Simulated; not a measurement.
Energy difference R1 + R2 → 2 P1, each structure at its B3LYP-D3(BJ)/def2-TZVP stationary point, reached from a drawn start (curvature not checked).
P1: BHO2 (SMILES O=BO), charge 0, multiplicity 1.
R1, B2O3 (SMILES O=BOB=O) (charge 0, multiplicity 1):
```xyz
5

O     -2.34473    -0.40214    -0.50432
B     -1.23461    -0.01236    -0.23943
O     -0.03430     0.46114     0.05378
B      1.22708     0.11353     0.25123
O      2.38656    -0.16017     0.43873
```
R2: H2O (SMILES O), charge 0, multiplicity 1.

P less R. No zero-point or thermal terms. One arrangement of each flexible species, with no search for the lowest.

Frozen-core correlation throughout. CBS: X⁻³ extrapolation of the correlation energy, Hartree–Fock from the larger set.

The values were computed with Gaussian orbitals. Each number belongs to the level named beside it.

The comparison value is -251.9 meV (CCSD(T)/CBS(cc-pVTZ, cc-pVQZ)). It is a level with limits of its own, not the exact answer.

Order these levels by how close they come to the comparison value for the reaction energy, closest first: HF/cc-pVQZ, HF/cc-pVTZ, CCSD/cc-pVQZ, B97M-V/def2-TZVPP. Give each level's value less the comparison value.

CCSD/cc-pVQZ (-2.0 meV), B97M-V/def2-TZVPP (-15.2 meV), HF/cc-pVQZ (-30.2 meV), HF/cc-pVTZ (-40.8 meV)
